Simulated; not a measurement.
Program: an electronic-structure code. Geometries: PBE0-D4/def2-TZVP. ΔE: electronic, gas phase. CCSD(T)/CBS adds triple-zeta CCSD(T) − MP2 to the extrapolated MP2 energy (def2 sets, frozen cores). DFT in def2-TZVPP. B3LYP here is the variant with VWN-RPA as its local correlation; programs differ in this. For Br outer-core shells are correlated without core-valence functions, which leaves a few kJ/mol of doubt a bond. Scalar relativity is left out up to krypton. One conformer a species, not always the lowest. Close contacts that the SMILES don't draw, and that count in the energies: H···Al 2.01 Å in `B[CH](B)[AlH2]`.

`B[CH]([AlH2])BN` + `BBr` → `NBBr` + `B[CH](B)[AlH2]`  (redistribution)

```
             level  ΔE (kJ/mol)
         r2SCAN-D4        -21.8
           PBE0-D4        -20.9
          B3LYP-D4        -18.3
     HF/def2-TZVPP        -15.4
SCS-MP2/def2-TZVPP        -18.3
CCSD(T)/def2-TZVPP        -18.4
     HF/def2-QZVPP        -15.7
SCS-MP2/def2-QZVPP        -19.5
```

(1) What does CCSD(T)/CBS give? (Estimate.)

Largest T1 diagnostic among the species: 0.014.

Results:

(1) Computed: -20.4 kJ/mol. The listed levels differ from it by -1.4, -0.5, 2.1, 5.0, 2.1, 2.0, 4.7, 0.9 kJ/mol.

In def2-TZVPP, CCSD(T) changes the Hartree–Fock value by −3.0 kJ/mol (the triples alone add −0.6 kJ/mol) and MP2 changes it by −4.3 kJ/mol.

CCSD(T)/CBS has its own doubt, a few kJ/mol and more with outer-core shells, so smaller differences from it don't rank the levels.

Wall-clock times of runs on species here (4 to 13 atoms): PBE0-D4/def2-TZVPP single point (4 runs), 1.4 to 5.5 s each on 2 to 4 threads; r2SCAN-D4/def2-TZVPP single point (4 runs), 2.6 to 8 s each on 2 to 4 threads; CCSD(T)/def2-QZVPP single point, 42 s on 2 threads; CCSD(T)/def2-TZVPP single point (4 runs), 4.1 s to 7.7 min each on 2 to 4 threads. They ran on AMD EPYC 7R43 or Arm Neoverse V1 (where recorded). Some hosts were shared, and the program was a development build.
